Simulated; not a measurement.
CrCl porphine (C20H12ClCrN4), relaxed as a doublet with UKS PBE-D4/def2-SVP, starting from the PBE-D4/def2-SVP geometry of the neutral quartet. Force threshold 0.03 eV/Å.

Single mean-field runs in def2-SVP are fitted with def2-universal-jkfit. The charge 0 doublet is spin-contaminated (final ⟨S²⟩ up to 1.76, 0.75 for a pure state). At PBE-D4/def2-SVP a quartet of charge 0 lies 0.82 eV below the doublet, each at its own geometry.

Start:

```xyz
38

C    -2.3057    0.0015    3.6279
C    -2.9126    1.0496    2.9821
C    -2.2324    1.2088    1.7163
C    -2.5579    2.1722    0.7594
C    -1.9092    2.3514   -0.4641
C    -2.2586    3.3636   -1.4355
C    -1.3998    3.2080   -2.4949
C    -0.5293    2.1015   -2.1663
C     0.4868    1.6219   -2.9952
C     1.3458    0.5629   -2.6949
C     2.3989    0.0909   -3.5657
C     3.0062   -0.9569   -2.9196
C     2.3214   -1.1206   -1.6568
C     2.6384   -2.0925   -0.7057
C     1.9981   -2.2636    0.5233
C     2.3516   -3.2717    1.4973
C     1.4924   -3.1167    2.5564
C     0.6175   -2.0145    2.2250
C    -0.4073   -1.5433    3.0481
C    -1.2574   -0.4753    2.7539
N    -1.2177    0.2787    1.5968
N     0.9460   -1.4971    0.9866
N     1.3187   -0.1787   -1.5294
N    -0.8449    1.5970   -0.9193
H    -2.5376   -0.4209    4.6128
H    -3.7489    1.6709    3.3241
H    -3.3934    2.8480    0.9898
H    -3.0630    4.0980   -1.3098
H    -1.3490    3.7875   -3.4244
H     0.6235    2.1216   -3.9645
H     2.6359    0.5181   -4.5474
H     3.8478   -1.5729   -3.2579
H     3.4630   -2.7792   -0.9435
H     3.1609   -4.0013    1.3747
H     1.4460   -3.6920    3.4887
H    -0.5558   -2.0545    4.0097
Cr   -0.1038   -0.1025   -0.0690
Cl   -1.5144   -1.4976   -1.0091
```

(1) Estimate the energy that the relaxation releases and the steps that it takes.

(2) Does the start keep its bonding and symmetry?

(3) Predict the relaxed structure.

Results:

(1) 0.2 kcal/mol, in 5 steps; 54 s on 2 threads of AMD EPYC 7R13 on a shared host and a share (18 GiB) of an NVIDIA H100 80GB HBM3. The force fell under the threshold at step 4, but the optimiser went on. No frequencies were taken in this run, so the end may be a saddle point.

(2) By distances, no bond broke or formed. The bond that changes most is Cr37–Cl38, from 2.20 to 2.17 Å (atoms count from 1). Point group C4v at the start, C4v at the end, both within 0.05 Å; within 0.015 Å the end is C2v.

(3) 
Cartesian coordinates in Å:
```
C -2.292 0.007 3.624
C -2.897 1.057 2.979
C -2.225 1.210 1.709
C -2.557 2.173 0.758
C -1.914 2.347 -0.468
C -2.261 3.360 -1.436
C -1.403 3.203 -2.497
C -0.537 2.095 -2.170
C 0.481 1.618 -2.997
C 1.338 0.563 -2.688
C 2.399 0.099 -3.552
C 3.008 -0.947 -2.905
C 2.317 -1.119 -1.648
C 2.638 -2.093 -0.704
C 1.994 -2.268 0.521
C 2.349 -3.273 1.495
C 1.488 -3.119 2.554
C 0.611 -2.022 2.220
C -0.410 -1.548 3.044
C -1.252 -0.478 2.746
N -1.214 0.270 1.580
N 0.935 -1.504 0.979
N 1.302 -0.184 -1.521
N -0.853 1.585 -0.924
H -2.519 -0.413 4.611
H -3.727 1.684 3.324
H -3.388 2.852 0.995
H -3.062 4.098 -1.307
H -1.349 3.784 -3.426
H 0.625 2.120 -3.964
H 2.639 0.531 -4.531
H 3.854 -1.558 -3.239
H 3.468 -2.773 -0.942
H 3.162 -3.999 1.374
H 1.442 -3.692 3.487
H -0.558 -2.054 4.008
Cr -0.117 -0.115 -0.078
Cl -1.514 -1.498 -1.009
```
Bond lengths: 20 × C–C 1.37 to 1.44 Å; 8 × C–N 1.38 to 1.39 Å; 4 × Cr–N 2.03 to 2.04 Å; 1 × Cl–Cr 2.17 Å; 12 × C–H 1.10 Å.
